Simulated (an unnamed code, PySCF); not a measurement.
AgCl (SMILES [Cl][Ag]), singlet, at a GFN2-xTB geometry (such geometries of metal compounds can be far from the true shape) (core potentials on Ag). Base run: PySCF with CASSCF(6,6)/def2-SVP.

Input for PySCF:
```python
from pyscf import gto, scf, mcscf
import numpy

mol = gto.M(
    atom='''
Ag   -0.000000   -0.000000   -0.587250
Cl    0.000000    0.000000    1.623574
''',
    basis='def2-svp',
    ecp={'Ag': 'def2-svp'},
    charge=0,
    spin=0,
    verbose=3,
)

mf = scf.RHF(mol)
mf.kernel()
mc = mcscf.CASSCF(mf, 6, 6)
mc.fix_spin_(ss=0.0)
mc.kernel()
occ = numpy.linalg.eigvalsh(mc.fcisolver.make_rdm1(mc.ci, mc.ncas, mc.nelecas))[::-1]
ss = mc.fcisolver.spin_square(mc.ci, mc.ncas, mc.nelecas)[0]
print('natural occupations', occ.round(4), ' <S^2>', round(ss, 4))
```

Programs used: unnamed code, PySCF; a row that names a program was run with it.

Variants of this job, named by their change:

```csv
change,ΔE vs base (mEh),natural occupations,<S^2> of the state,outcome
base,0.000,1.99 1.99 1.98 0.02 0.01 0.01,0.00,converged
orbitals = fixed (CASCI); correction = SC-NEVPT2,___,2.00 2.00 2.00 0.00 0.00 0.00,0.00,converged
correction = SC-NEVPT2,-417.0,1.99 1.99 1.98 0.02 0.01 0.01,0.00,converged
fix_spin_ = off,0.000,1.99 1.99 1.98 0.02 0.01 0.01,0.00,converged
"active space = 8 electrons, 7 orbitals",-,-,-,not converged
"active space = 4 electrons, 6 orbitals",-,-,-,not converged
state_average = 2 states,33.310,-,-,converged
"active space = 6 electrons, 5 orbitals",18.959,2.00 1.99 1.99 0.01 0.01,0.00,converged
code = unnamed,0.014,-,-,converged
conv_tol = 1e-5,0.000,1.99 1.99 1.98 0.02 0.01 0.01,0.00,converged
orbitals = fixed (CASCI),___,2.00 2.00 2.00 0.00 0.00 0.00,0.00,converged
```

What belongs in the gaps?


- orbitals = fixed (CASCI); correction = SC-NEVPT2, ΔE vs base (mEh): -415.0
- orbitals = fixed (CASCI), ΔE vs base (mEh): 42.827

Active orbitals are taken around the Fermi level unless the row says otherwise; CASSCF can end in different local minima, and two programs can end on different orbitals. State-averaged rows give the lowest state.
